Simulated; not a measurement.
Es, 99 electrons, occupied as [Rn] 5f11 7s2 (the NIST ground configuration).

Calculated with a radial shooting solver on a logarithmic mesh with Libxc functionals: Dirac Kohn-Sham, OLYP, spin-unpolarised, spherical densities, point nucleus; open shells fill j = l - 1/2 first.

Energy parts (eV):
total: -925668.66
kinetic: 1191308.38
electron-nucleus: -2443416.36
Hartree: 341719.01
exchange-correlation: -15279.68

Orbitals (lengths in bohr, moments of r in powers of bohr; r(max) is where P^2 peaks):
orbital  occ.  eigenvalue (eV)       <r^4>    r(max)  small-component weight
1s1/2       2        -138958.9   1.303e-07  0.007034                1.52e-01
2s1/2       2        -26710.97  0.00001700   0.04316                3.64e-02
2p1/2       2        -25800.54   9.513e-06   0.03012                3.65e-02
2p3/2       4        -20244.42  0.00002059   0.04002                2.98e-02
3s1/2       2        -6896.890   0.0006042    0.1224                1.26e-02
3p1/2       2        -6486.250   0.0005061    0.1128                1.26e-02
3p3/2       4        -5180.875   0.0008862    0.1323                1.06e-02
3d3/2       4        -4556.768   0.0005494    0.1011                1.05e-02
3d5/2       6        -4304.214   0.0006413    0.1062                1.00e-02
4s1/2       2        -1829.029     0.01182    0.2715                4.72e-03
4p1/2       2        -1640.738     0.01183    0.2669                4.61e-03
4p3/2       4        -1287.651     0.01945    0.3039                3.84e-03
4d3/2       4        -996.2591     0.01952    0.2905                3.63e-03
4d5/2       6        -933.2746     0.02226    0.3007                3.45e-03
4f5/2       6        -548.9136     0.02097    0.2512                3.11e-03
4f7/2       8        -531.5109     0.02231    0.2556                3.04e-03
5s1/2       2        -417.6656      0.1946    0.5534                1.63e-03
5p1/2       2        -340.7403      0.2263    0.5654                1.52e-03
5p3/2       4        -249.9944      0.3780    0.6393                1.23e-03
5d3/2       4        -138.9417      0.5893    0.6779                1.02e-03
5d5/2       6        -125.5082      0.6858    0.7012                9.54e-04
6s1/2       2         -57.8928       4.831     1.164                3.90e-04
6p1/2       2         -35.2701       7.995     1.264                3.09e-04
6p3/2       4         -21.4151       17.22     1.483                2.13e-04
5f5/2       6          -5.3979       6.513    0.8389                4.91e-04
7s1/2       2          -3.6621       554.4     3.261                3.50e-05
5f7/2       5          -3.6059       8.850    0.8570                4.62e-04
7p1/2       0          -1.1189        3525     4.475                1.29e-05
6d3/2       0          -0.6386        1678     2.246                4.47e-05

The highest occupied level is 5f7/2 at -3.606 eV. For comparison, the ionisation energy in NIST's Atomic Spectra Database is 6.368 eV (measured). In exact Kohn-Sham theory the highest level is minus the ionisation energy, but local and semilocal functionals leave it too shallow, through self-interaction and a potential that decays too fast; potentials with the right tail come closer.

Beside tabulated values, note that spin-unpolarised runs miss the spin-polarisation part of the exchange energy of open shells.

Run time: the run behind this took 0.34 s of wall time on one thread (processor not recorded).
